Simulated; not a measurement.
Compare A (`C[SiH2][SiH](O)O`) with its isomer B (`C[SiH](O)O[SiH3]`).

Gas-phase electronic energies from the program, PBE0-D4/def2-TZVP geometries. CCSD(T)/CBS adds triple-zeta CCSD(T) − MP2 to the extrapolated MP2 energy (def2 sets, frozen cores). DFT in def2-TZVPP. B3LYP here is the variant with VWN-RPA as its local correlation; programs differ in this. One conformer a species, not always the lowest.

A:

```xyz
13

C    -1.1920    1.3070   -1.2910
Si   -0.1441   -0.2443   -1.1612
Si    0.4779   -0.6543    1.0540
O     1.0724    0.7812    1.6063
O     1.5959   -1.8671    1.0736
H    -0.6432    2.1658   -0.8990
H    -1.4601    1.5123   -2.3295
H    -2.1146    1.2035   -0.7154
H     1.0880   -0.1110   -1.9886
H    -0.9002   -1.4260   -1.6678
H    -0.6443   -1.0782    1.9508
H     1.2638    0.8696    2.5411
H     1.6005   -2.4586    1.8267
```

B:

```xyz
13

C    -1.3772    1.3619    0.9442
Si   -0.8118   -0.1779    0.0823
O    -0.8915   -1.5017    1.0520
O     0.7212    0.0897   -0.4273
Si    1.9581   -0.5677   -1.2712
H    -0.7327    1.5945    1.7966
H    -2.4012    1.2509    1.3083
H    -1.3465    2.2159    0.2629
H    -1.6576   -0.5307   -1.0815
H    -0.4884   -1.4539    1.9198
H     2.7743   -1.4394   -0.3868
H     2.8074    0.5335   -1.7890
H     1.4460   -1.3751   -2.4101
```

(1) Which is lower in electronic energy at CCSD(T)/CBS, and by how much? (An estimate is asked.)

(2) Give E(B) − E(A) in kJ/mol with CCSD/def2-TZVPP, PBE0-D4, HF/def2-TZVPP, B2PLYP, r2SCAN-D4, B3LYP-D4, PBE-D4. (An estimate is asked.)

Largest T1 diagnostic: 0.012.

Results:

(1) The calculation gave: B, by 130.0 kJ/mol.

(2) Computed: CCSD/def2-TZVPP -134.9, PBE0-D4 -112.2, HF/def2-TZVPP -157.8, B2PLYP -134.0, r2SCAN-D4 -124.8, B3LYP-D4 -128.9, PBE-D4 -102.0. None reverses the order clearly.

In def2-TZVPP, CCSD(T) changes the Hartree–Fock value by +26.6 kJ/mol (the triples alone add +3.7 kJ/mol) and MP2 changes it by +20.5 kJ/mol. From PBE to PBE0 (25 % exact exchange), in def2-TZVPP and without D4, E(B) − E(A) moves by −10.2 kJ/mol.

Wall times of runs on species here (13 atoms): PBE-D4/def2-TZVPP single point (2 runs), 1.5 to 3.1 s each on 2 to 4 threads, plus one NVIDIA H100 GPU for one of the runs; B3LYP-D4/def2-TZVPP single point (2 runs), 1.7 to 7 s each on 2 to 4 threads, plus one NVIDIA H100 GPU for one of the runs; PBE0-D4/def2-TZVP relaxation (2 runs), 46 to 49 s each on 2 to 4 threads, plus one NVIDIA H100 GPU for one of the runs; PBE0-D4/def2-TZVP vibrational analysis, 3.4 min on 4 threads. They ran on AMD EPYC 7R13 or Arm Neoverse V1. The hosts and some GPUs were shared with other jobs. The program was a development build.
